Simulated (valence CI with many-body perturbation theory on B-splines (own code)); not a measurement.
# Fl LXIV: calculated level list

Method: relativistic CI+MBPT: five valence electrons over a frozen Dirac-Fock core [Kr] 4d10, radial functions for each j: 7 s, 7 p, 7 d, 7 f, 4 g, 2 h, with the one-electron correlation potential Σ1 (screened to all orders), the two-electron term Σ2, the three-electron term Σ3, Breit, model QED; selected single and double excitations, second order for the rest, scaled by the run's own slope (own B-spline code, finite nucleus).

The last digits are not significant, and no measured levels were compared; by estimate large intervals hold to a few tenths of a per cent, small ones and those within an open d or f shell to about a per cent. Among the levels kept, up to 960 cm⁻¹ of a level comes from second order outside the variational space, and about a tenth of that is noise between levels of different J, which matters for small intervals. Only levels of the ground parity were solved; by the run's estimate the other parity begins above the list, which can be wrong where configurations are misplaced. The start configuration was taken from a lighter ion of the sequence.

Levels 1 to 45 of 191, with energies above the lowest level, (4f5/2^5) J=5/2. "Leading %" is the weight of the configuration and term that name the level; weights of strongly mixed levels are sums over their largest components and can fall short. In the jj column 3d3/2^4 stands for four electrons in 3d with j = 3/2.

```
No.  Configuration  Term     J  E (cm⁻¹)  Leading %               Leading jj      g
  1            4f5   4G°   5/2         0         33           4f5/2^5 (98 %)  0.790
  2            4f5   4G°   7/2    340100         40     4f5/2^4 4f7/2 (99 %)  0.991
  3            4f5   6H°   5/2    354580         29     4f5/2^4 4f7/2 (98 %)  0.910
  4            4f5   4F°   3/2    363640         39     4f5/2^4 4f7/2 (99 %)  0.826
  5            4f5   4D°   1/2    386290         37     4f5/2^4 4f7/2 (98 %)  0.035
  6            4f5   2L°  15/2    388150         31     4f5/2^4 4f7/2 (99 %)  0.982
  7            4f5   2H°   9/2    404320         26     4f5/2^4 4f7/2 (97 %)  0.997
  8            4f5   2I°  11/2    417330         23     4f5/2^4 4f7/2 (98 %)  0.988
  9            4f5   2K°  13/2    424270         25     4f5/2^4 4f7/2 (97 %)  0.979
 10            4f5   2G°   7/2    449420         23     4f5/2^4 4f7/2 (94 %)  1.026
 11            4f5   2H°   9/2    476320         20     4f5/2^4 4f7/2 (95 %)  1.030
 12            4f5   2D°   5/2    494100         21     4f5/2^4 4f7/2 (96 %)  1.181
 13            4f5   2H°  11/2    510320         25     4f5/2^4 4f7/2 (95 %)  1.052
 14            4f5   4P°   3/2    516940         25     4f5/2^4 4f7/2 (98 %)  1.424
 15            4f5   4D°   7/2    634860         26     4f5/2^4 4f7/2 (95 %)  1.187
 16            4f5   6H°   9/2    712250         43   4f5/2^3 4f7/2^2 (97 %)  1.057
 17            4f5   6F°   5/2    728000         34   4f5/2^3 4f7/2^2 (98 %)  0.923
 18            4f5   4M°  15/2    735360         36   4f5/2^3 4f7/2^2 (99 %)  1.041
 19            4f5   6F°   7/2    735630         23   4f5/2^3 4f7/2^2 (95 %)  1.087
 20            4f5   4F°   3/2    742830         44   4f5/2^3 4f7/2^2 (98 %)  0.787
 21            4f5   6H°  11/2    744470         37   4f5/2^3 4f7/2^2 (95 %)  1.047
 22            4f5   6F°   1/2    744590         47   4f5/2^3 4f7/2^2 (97 %)  0.154
 23            4f5   4L°  13/2    752250         29   4f5/2^3 4f7/2^2 (97 %)  1.040
 24            4f5   4M°  17/2    752580         50  4f5/2^3 4f7/2^2 (100 %)  1.015
 25            4f5   4F°   5/2    766150         20   4f5/2^3 4f7/2^2 (95 %)  1.178
 26            4f5   4G°   7/2    779640         36   4f5/2^3 4f7/2^2 (97 %)  0.968
 27            4f5   4I°   9/2    782110         24   4f5/2^3 4f7/2^2 (95 %)  1.074
 28            4f5   2N°  21/2    787760         46   4f5/2^3 4f7/2^2 (99 %)  1.019
 29            4f5   4L°  15/2    789030         45   4f5/2^3 4f7/2^2 (98 %)  1.001
 30            4f5   2N°  19/2    790090         39   4f5/2^3 4f7/2^2 (98 %)  1.018
 31            4f5   4P°   3/2    792400         39   4f5/2^3 4f7/2^2 (98 %)  1.612
 32            4f5   4H°   9/2    796670         36   4f5/2^3 4f7/2^2 (97 %)  1.033
 33            4f5   2M°  17/2    797250         53   4f5/2^3 4f7/2^2 (99 %)  0.991
 34            4f5   4K°  13/2    799940         28   4f5/2^3 4f7/2^2 (98 %)  0.995
 35            4f5   2H°  11/2    800060         25   4f5/2^3 4f7/2^2 (97 %)  0.992
 36            4f5   2K°  13/2    809410         32   4f5/2^3 4f7/2^2 (98 %)  1.007
 37            4f5   4I°   9/2    820080         26   4f5/2^3 4f7/2^2 (98 %)  1.031
 38            4f5   4G°  11/2    821390         26   4f5/2^3 4f7/2^2 (92 %)  1.128
 39            4f5   4G°   5/2    829540         36   4f5/2^3 4f7/2^2 (97 %)  0.853
 40            4f5   2K°  15/2    836830         41   4f5/2^3 4f7/2^2 (98 %)  1.055
 41            4f5   2F°   7/2    842270         27   4f5/2^3 4f7/2^2 (96 %)  1.129
 42            4f5   4G°   5/2    852060         43   4f5/2^3 4f7/2^2 (98 %)  1.036
 43            4f5   2H°  11/2    852690         31   4f5/2^3 4f7/2^2 (98 %)  0.967
 44            4f5   4H°   7/2    862660         35   4f5/2^3 4f7/2^2 (98 %)  0.863
 45            4f5   2D°   3/2    863420         31   4f5/2^3 4f7/2^2 (98 %)  1.213
```

Where two levels of one J and parity lie close, their mixing, g and order are uncertain.

The ionisation energy to 4f4 3H_4 of the next ion comes out as 4186.3 eV. All 191 levels together are meant to be complete up to 1925000 cm⁻¹.

Timing: the run behind this took 4.3 min on one thread of Intel Xeon at 2.3 GHz. The host was shared with other jobs.
